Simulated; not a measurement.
A set of 12 reactions (substitution), with CCSD(T)/CBS values in kJ/mol:

```json
{"reaction": "`C/C=C(\\F)CS` + CH₃SH → `CSCS` + `C/C=C\\F`", "ΔE": "17.2"}
{"reaction": "`C[CH2][AlH][SH]` + `[OH][Au]` → `C[O][Au]` + `[CH3][AlH][SH]`", "ΔE": "41.8"}
{"reaction": "`CC1(C)C=C1F` + `O[CH2][GaH2]` → `CO[CH2][GaH2]` + `CC1C=C1F`", "ΔE": "47.3"}
{"reaction": "`CCBSC` + `[Cl][Hf]([Cl])([Cl])[SeH]` → `C[Se][Hf]([Cl])([Cl])[Cl]` + `CCBS`", "ΔE": "-2.8"}
{"reaction": "`C=CC#N` + `OBO` → `N#COBO` + `C=C`", "ΔE": "101.7"}
{"reaction": "`C=C(O)CO` + HCl → `C=C(O)CCl` + H₂O", "ΔE": "-20.0"}
{"reaction": "`FCC(F)F` + `FBS` → `FBSCF` + `FCF`", "ΔE": "26.4"}
{"reaction": "`CC#CC#CC1CC1` + `[SiH3]S` → `CC#CS[SiH3]` + `C#CC1CC1`", "ΔE": "47.3"}
{"reaction": "`C=C(Cl)[TeH]` + `[SiH3]S` → `C=C(Cl)S[SiH3]` + H₂Te", "ΔE": "10.0"}
{"reaction": "`O[SiH2][CH2][ZnH]` + H₂S → `S[CH2][ZnH]` + `O[SiH3]`", "ΔE": "88.3"}
{"reaction": "`[CH3][Al]([CH3])[C]#N` + `FCSS` → `CSSCF` + `[CH3][AlH][C]#N`", "ΔE": "44.2"}
{"reaction": "`NC[SiH3]` + NH₃ → `NCN` + SiH₄", "ΔE": "42.3"}
```

Program: an electronic-structure code. Geometries: PBE0-D4/def2-TZVP. ΔE: electronic, gas phase. CCSD(T)/CBS is the MP2 limit (def2-TZVPP, def2-QZVPP) plus CCSD(T) − MP2 in def2-TZVPP, frozen cores. This one scheme is used for every species. Double bonds are as drawn, so ΔE can hold a change between cis and trans. Functionals use def2-TZVPP. B3LYP here is the variant with VWN-RPA as its local correlation; programs differ in this. Elements past krypton have def2 core potentials. For Au, Ga, Hf, Se, Te outer-core shells are correlated without core-valence functions, which leaves a few kJ/mol of doubt a bond. Scalar relativity is left out up to krypton. One conformer a species, not always the lowest.

(1) Give the mean, mean absolute and largest difference (level minus CCSD(T)/CBS, kJ/mol) for: PBE-D4, r2SCAN-D4, ωB97M-V, B2PLYP, PBE, B3LYP, HF/def2-TZVPP, MP2/def2-TZVPP, SCS-MP2/def2-TZVPP, CCSD/def2-TZVPP, CCSD(T)/def2-TZVPP, HF/def2-QZVPP, MP2/def2-QZVPP, SCS-MP2/def2-QZVPP. (An estimate is asked.)

The largest T1 diagnostic in the set is 0.033, for `C[O][Au]` (customary mark 0.02).

CCSD(T)/CBS is a level of theory with its own doubt, and the functionals carry their triple-zeta basis error, so these figures describe this set and don't rank the functionals.

## Answers

(1) The program gave:
```
             level  mean  mean absolute  largest
            PBE-D4  -2.3            6.1     14.8
         r2SCAN-D4  -0.3            5.5     16.2
           ωB97M-V  -0.2            3.3     -7.1
            B2PLYP  -1.2            4.3      9.9
               PBE  -1.9            6.8     17.7
             B3LYP  -1.7            7.1     15.0
     HF/def2-TZVPP  -2.3            8.1    -14.5
    MP2/def2-TZVPP   0.6            2.3     -6.6
SCS-MP2/def2-TZVPP  -1.0            2.2     -4.7
   CCSD/def2-TZVPP   0.2            3.5      7.6
CCSD(T)/def2-TZVPP  -0.2            3.1      6.4
     HF/def2-QZVPP  -2.3            7.9    -14.5
    MP2/def2-QZVPP   0.8            3.1      5.6
SCS-MP2/def2-QZVPP  -0.8            1.8     -4.3
```

Wall-clock times of runs on species here (2 to 16 atoms): PBE-D4/def2-TZVPP single point (47 runs), 0.2 to 33 s each on 2 to 4 threads, plus one NVIDIA H100 GPU for 2 of the runs; r2SCAN-D4/def2-TZVPP single point (47 runs), 0.45 to 60 s each on 2 to 4 threads, plus one NVIDIA H100 GPU for 2 of the runs; wB97M-V/def2-TZVPP single point (47 runs), 0.55 s to 2.6 min each on 2 to 4 threads, plus one NVIDIA H100 GPU for 2 of the runs; CCSD(T)/def2-QZVPP single point (15 runs), 0.95 s to 3.1 min each on 2 to 4 threads, plus one NVIDIA H100 GPU for 6 of the runs; MP2/def2-QZVPP single point (30 runs), 4.3 to 92 s each on 2 to 4 threads, plus one NVIDIA H100 GPU for 3 of the runs; PBE0-D4/def2-TZVP vibrational analysis (36 runs), 0.8 s to 6.4 min each on 2 to 4 threads, plus one NVIDIA H100 GPU for one of the runs. They ran on various AMD EPYC, Arm Neoverse and Intel Xeon processors (where recorded). Some hosts and some GPUs were shared, so the times are rough. The program was a development build.
